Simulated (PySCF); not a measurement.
This PySCF input asks for the NMR shieldings of SMILES C(=C(/C#C)F)/[O][GeH2][CH3], C5H7FGeO; the geometry comes from GFN2-xTB.

```python
import basis_set_exchange as bse
import numpy as np
from pyscf import gto, dft
from pyscf.prop import nmr

atoms = """
C    -2.353924   -0.827250    1.569924
C    -2.218953   -0.339996    0.478029
C    -2.182955    0.232586   -0.808777
F    -3.404756    0.453382   -1.375900
C    -1.106141    0.576487   -1.521272
O     0.178524    0.459569   -1.182353
Ge    1.016432   -0.150469    0.279421
C     2.875784    0.147953   -0.269104
H    -2.442939   -1.254119    2.524523
H    -1.251254    1.008736   -2.506624
H     0.552267    0.669892    1.456436
H     0.627683   -1.594659    0.469105
H     3.023884    1.192739   -0.531895
H     3.569869   -0.109135    0.526424
H     3.112066   -0.457728   -1.141160
"""
names = dict.fromkeys(["C", "F", "O", "Ge", "H"], "pcSseg-1")
basis = {el: gto.basis.parse(bse.get_basis(n, elements=[el], fmt="nwchem")) for el, n in names.items()}
mol = gto.M(atom=atoms, basis=basis, charge=0, verbose=0)
mf = dft.RKS(mol, xc="PBE0")
mf.grids.level = 2
mf.grids.alignment = dft.numint.BLKSIZE   # the property module wants whole blocks of grid points
mf.conv_tol = 1e-9
mf.kernel()

calc = nmr.RKS(mf)   # GIAO
C = mf.mo_coeff
Co = C[:, mf.mo_occ > 0]
resp = mf.gen_response(singlet=True, hermi=2)
def vind(x):   # induced exchange potential for any number of trial vectors
    d = np.einsum("pi,xij,qj->xpq", C, 2 * x.reshape(-1, C.shape[1], Co.shape[1]), Co, optimize=True)
    return np.einsum("xpq,pi,qj->xij", resp(d - d.transpose(0, 2, 1)), C, Co, optimize=True).ravel()
mo1, _ = nmr.rhf.solve_mo1(calc, with_cphf=vind)
sigma = calc.kernel(mo1)
for i, s in enumerate(sigma):   # ppm
    print("%2d %-2s %9.2f" % (i, mol.atom_pure_symbol(i), np.trace(s) / 3))
```

**Question.** What does it print?

**Answer.** 
```
 0 C      84.34
 1 C     106.79
 2 C      45.77
 3 F     356.42
 4 C      31.92
 5 O     251.04
 6 Ge   1340.33
 7 C     187.74
 8 H      28.12
 9 H      24.12
10 H      25.79
11 H      25.79
12 H      30.88
13 H      31.51
14 H      30.84
```

These numbers come from an equivalent density-fitted implementation of the same equations, which agrees with the script to about 0.01 ppm for H and up to a few tenths of a ppm for heavy atoms, so last digits may differ.

Relativistic effects, spin–orbit coupling among them, are left out; they matter for Ge and for the light atoms bonded to it.

Size and cost of the density-fitted run: 195 basis functions, 63 s wall time on 1 thread of an Arm Neoverse N1, shared host; peak memory 0.99 GiB.
